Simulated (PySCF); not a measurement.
**Polarisability and C₆ of Rf¹⁰³⁺ (rutherfordium, charge +103)**

1s1, 2S determinant. Computed with PySCF 2.14 in an even-tempered Gaussian basis (16 s from 430 bohr⁻², ratio 2.2; 7 p from 650 bohr⁻², ratio 2.4; 4 d from 1900 bohr⁻², ratio 2.4; 3 f from 2900 bohr⁻², ratio 2.4; 3 g from 4400 bohr⁻², ratio 2.4), with the spin-free X2C one-electron Hamiltonian (Gaussian nucleus). Coupled (time-dependent) response in atomic units; α is the mean over directions.

| method | mean α (bohr³) | C₆ (like pair) | S(−4) |
| --- | --- | --- | --- |
| UHF | 1.740e-08 | 1.282e-12 | 5.792e-16 |

S(−4) is the Cauchy moment in α(ω) = α(0) + S(−4) ω² + …

α(iu) at UHF:

```json
{"u (hartree)": "0", "α(iu) (bohr³)": "1.740e-08"}
{"u (hartree)": "600", "α(iu) (bohr³)": "1.719e-08"}
{"u (hartree)": "1200", "α(iu) (bohr³)": "1.661e-08"}
{"u (hartree)": "2400", "α(iu) (bohr³)": "1.463e-08"}
{"u (hartree)": "3600", "α(iu) (bohr³)": "1.225e-08"}
{"u (hartree)": "4800", "α(iu) (bohr³)": "1.002e-08"}
{"u (hartree)": "6000", "α(iu) (bohr³)": "8.156e-09"}
{"u (hartree)": "9000", "α(iu) (bohr³)": "5.009e-09"}
{"u (hartree)": "12000", "α(iu) (bohr³)": "3.281e-09"}
{"u (hartree)": "18000", "α(iu) (bohr³)": "1.668e-09"}
{"u (hartree)": "30000", "α(iu) (bohr³)": "6.532e-10"}
```

For a non-relativistic one-electron ion the exact value is 9/(2Z⁴) = 3.847e-08 bohr³; Hartree-Fock is exact here up to the basis and relativity.

For an ion, C₆ is the dispersion term alone; charge-induced terms of lower order in 1/R come first.
